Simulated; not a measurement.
Species: Zr+. Configuration: [Ar] 3d10 4s2 4p5 4d2 5s1 5p1 (not the ground configuration).

Method: Dirac Kohn-Sham, PBE, spin-unpolarised, spherical densities, finite nucleus; open shells fill j = l - 1/2 first; Fermi nuclear charge, rms radius 4.2694 fm; computed with a radial shooting solver on a logarithmic mesh with Libxc functionals.

Energy parts (eV):
total: -97890.180
kinetic: 101162.692
electron-nucleus: -235727.355
Hartree: 39765.104
exchange-correlation: -3090.620

Orbitals (lengths in bohr, moments of r in powers of bohr; <r^-3> diverges for s and p1/2):
| orbital | occ. | eigenvalue (eV) | <r^-3> |
|---|---|---|---|
| 1s1/2 | 2 | -17831.95 | - |
| 2s1/2 | 2 | -2482.947 | - |
| 2p1/2 | 2 | -2274.180 | - |
| 2p3/2 | 4 | -2188.311 | 2035 |
| 3s1/2 | 2 | -419.0103 | - |
| 3p1/2 | 2 | -341.2705 | - |
| 3p3/2 | 4 | -327.5933 | 328.0 |
| 3d3/2 | 4 | -190.5411 | 46.50 |
| 3d5/2 | 6 | -188.0411 | 44.53 |
| 4s1/2 | 2 | -67.3731 | - |
| 4p1/2 | 2 | -46.1606 | - |
| 4p3/2 | 3 | -44.2956 | 44.89 |
| 4d3/2 | 2 | -14.1948 | 3.405 |
| 4d5/2 | 0 | -14.0168 | 3.249 |
| 5s1/2 | 1 | -11.9490 | - |
| 5p1/2 | 1 | -7.8455 | - |
| 5p3/2 | 0 | -7.6423 | 4.910 |
| 6s1/2 | 0 | -3.5098 | - |

The highest occupied level is 5p1/2 at -7.845 eV. The configuration is held as typed, so some empty levels lie below it. The density falls to 0.001 e/bohr^3 at r = 4.86 bohr. Summed over all electrons, <r^2> = 55.30 bohr^2, which gives a Langevin (diamagnetic) susceptibility term of -43.8 x 10^-6 cm^3/mol.

The calculation behind this took 0.18 s on one thread (processor not recorded).
